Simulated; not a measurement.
Breaking a bond: OH (cation, charge +1), singlet (an excited spin state: the ground state is a triplet).

- RKS-PBE = restricted PBE/cc-pVTZ
- RKS-CAM-B3LYP = restricted CAM-B3LYP/cc-pVTZ run with an electronic-structure code
- FCI = full CI/cc-pVTZ, frozen core run with an electronic-structure code

Energies relative to the lowest point of each curve between 0.85 and 1.31 Å, where full CI is lowest, in kcal/mol; the last columns give the error against full CI:

```json
[
 {"R / Å": "0.70", "RKS-PBE": "108.3", "RKS-CAM-B3LYP": "105.1", "FCI": "102.4", "RKS-PBE − FCI": "5.9", "RKS-CAM-B3LYP − FCI": "2.8"},
 {"R / Å": "0.76", "RKS-PBE": "62.1", "RKS-CAM-B3LYP": "59.6", "FCI": "57.2", "RKS-PBE − FCI": "5.0", "RKS-CAM-B3LYP − FCI": "2.4"},
 {"R / Å": "0.81", "RKS-PBE": "36.9", "RKS-CAM-B3LYP": "34.8", "FCI": "32.8", "RKS-PBE − FCI": "4.1", "RKS-CAM-B3LYP − FCI": "2.0"},
 {"R / Å": "0.85", "RKS-PBE": "23.0", "RKS-CAM-B3LYP": "21.3", "FCI": "19.6", "RKS-PBE − FCI": "3.4", "RKS-CAM-B3LYP − FCI": "1.7"},
 {"R / Å": "0.89", "RKS-PBE": "13.2", "RKS-CAM-B3LYP": "11.9", "FCI": "10.5", "RKS-PBE − FCI": "2.7", "RKS-CAM-B3LYP − FCI": "1.3"},
 {"R / Å": "0.92", "RKS-PBE": "8.1", "RKS-CAM-B3LYP": "7.0", "FCI": "5.9", "RKS-PBE − FCI": "2.2", "RKS-CAM-B3LYP − FCI": "1.1"},
 {"R / Å": "0.96", "RKS-PBE": "3.5", "RKS-CAM-B3LYP": "2.8", "FCI": "2.0", "RKS-PBE − FCI": "1.5", "RKS-CAM-B3LYP − FCI": "0.7"},
 {"R / Å": "0.97", "RKS-PBE": "2.7", "RKS-CAM-B3LYP": "2.0", "FCI": "1.4", "RKS-PBE − FCI": "1.3", "RKS-CAM-B3LYP − FCI": "0.6"},
 {"R / Å": "1.00", "RKS-PBE": "1.0", "RKS-CAM-B3LYP": "0.6", "FCI": "0.2", "RKS-PBE − FCI": "0.8", "RKS-CAM-B3LYP − FCI": "0.4"},
 {"R / Å": "1.05", "RKS-PBE": "0.0", "RKS-CAM-B3LYP": "0.0", "FCI": "0.0", "RKS-PBE − FCI": "0.0", "RKS-CAM-B3LYP − FCI": "0.0"},
 {"R / Å": "1.09", "RKS-PBE": "0.5", "RKS-CAM-B3LYP": "0.8", "FCI": "1.1", "RKS-PBE − FCI": "-0.6", "RKS-CAM-B3LYP − FCI": "-0.3"},
 {"R / Å": "1.16", "RKS-PBE": "3.3", "RKS-CAM-B3LYP": "4.2", "FCI": "5.1", "RKS-PBE − FCI": "-1.7", "RKS-CAM-B3LYP − FCI": "-0.8"},
 {"R / Å": "1.22", "RKS-PBE": "7.0", "RKS-CAM-B3LYP": "8.4", "FCI": "9.7", "RKS-PBE − FCI": "-2.6", "RKS-CAM-B3LYP − FCI": "-1.3"},
 {"R / Å": "1.31", "RKS-PBE": "13.8", "RKS-CAM-B3LYP": "15.9", "FCI": "17.7", "RKS-PBE − FCI": "-3.9", "RKS-CAM-B3LYP − FCI": "-1.9"},
 {"R / Å": "1.41", "RKS-PBE": "22.0", "RKS-CAM-B3LYP": "24.8", "FCI": "27.3", "RKS-PBE − FCI": "-5.3", "RKS-CAM-B3LYP − FCI": "-2.5"},
 {"R / Å": "1.54", "RKS-PBE": "32.6", "RKS-CAM-B3LYP": "36.3", "FCI": "39.6", "RKS-PBE − FCI": "-7.0", "RKS-CAM-B3LYP − FCI": "-3.3"},
 {"R / Å": "1.70", "RKS-PBE": "44.6", "RKS-CAM-B3LYP": "49.3", "FCI": "53.6", "RKS-PBE − FCI": "-9.0", "RKS-CAM-B3LYP − FCI": "-4.3"},
 {"R / Å": "1.91", "RKS-PBE": "57.8", "RKS-CAM-B3LYP": "63.6", "FCI": "69.4", "RKS-PBE − FCI": "-11.6", "RKS-CAM-B3LYP − FCI": "-5.7"},
 {"R / Å": "2.15", "RKS-PBE": "69.2", "RKS-CAM-B3LYP": "76.3", "FCI": "83.7", "RKS-PBE − FCI": "-14.6", "RKS-CAM-B3LYP − FCI": "-7.5"},
 {"R / Å": "2.44", "RKS-PBE": "78.6", "RKS-CAM-B3LYP": "87.1", "FCI": "96.5", "RKS-PBE − FCI": "-17.9", "RKS-CAM-B3LYP − FCI": "-9.4"},
 {"R / Å": "2.79", "RKS-PBE": "85.2", "RKS-CAM-B3LYP": "95.6", "FCI": "106.3", "RKS-PBE − FCI": "-21.1", "RKS-CAM-B3LYP − FCI": "-10.7"},
 {"R / Å": "3.32", "RKS-PBE": "89.3", "RKS-CAM-B3LYP": "102.5", "FCI": "113.3", "RKS-PBE − FCI": "-24.1", "RKS-CAM-B3LYP − FCI": "-10.9"}
]
```

RKS-PBE is furthest from FCI at 3.32 (-24.1 kcal/mol, below); its mean absolute error over the points is 6.7 kcal/mol.

RKS-CAM-B3LYP is furthest from FCI at 3.32 (-10.9 kcal/mol, below); its mean absolute error over the points is 3.3 kcal/mol.

The FCI singlet is the ¹Δ state, with two half-filled π orbitals; RKS-PBE and RKS-CAM-B3LYP stand in for it with one closed-shell determinant. This state separates into O(¹D) + H⁺, the bonding pair staying on oxygen, and both restricted curves rise too slowly as the bond is stretched. Also computed but left out beside FCI, since their determinant holds another spin at the minimum (<S²> over 0.7 above the pure value): UHF, UMP2, UCCSD, UCCSD(T), UKS-CAM-B3LYP, UKS-PBE, UKS-B3LYP/6-31G*, UKS-BP86/6-31G*, UKS-B3LYP/LANL2DZ, UKS-B3LYP/6-311+G**.
